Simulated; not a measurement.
Reactions of `CNC(C)=S`.

Calculated with an electronic-structure code (gas phase, PBE0-D4/def2-TZVP geometries, no zero-point term in ΔE). CCSD(T)/CBS is the MP2 limit (def2-TZVPP, def2-QZVPP) plus CCSD(T) − MP2 in def2-TZVPP, frozen cores. This one scheme is used for every species. For Se outer-core shells are correlated without core-valence functions, which leaves a few kJ/mol of doubt a bond. Scalar relativity is left out up to krypton. One conformer a species, not always the lowest.

```csv
reaction,MP2/CBS(def2) (kJ/mol)
`CNC(C)=S` + `N[SiH2]C=O` → `CN[SiH2]C=O` + `CC(N)=S`,16
`CNC(C)=S` + `N=CO` → `COC=N` + `CC(N)=S`,20
`CNC(C)=S` + H₂Se → `CC(=S)[SeH]` + CH₃NH₂,42
`CNC(C)=S` + `C=N` → `C=NC(C)=S` + CH₃NH₂,38
```

Problem. Give the CCSD(T)/CBS values in the same order. (Estimate.)

Solution. The program gave: 14, 17, 47, 39 kJ/mol.

Largest T1 diagnostic: 0.017, for `C=NC(C)=S`.

Wall times of runs on species here: CCSD(T)/def2-TZVPP single point (11 runs), 1.4 s to 3.3 min each. They ran on 2 to 4 threads of various AMD EPYC and Arm Neoverse processors (where recorded). Some shared hosts; development build.
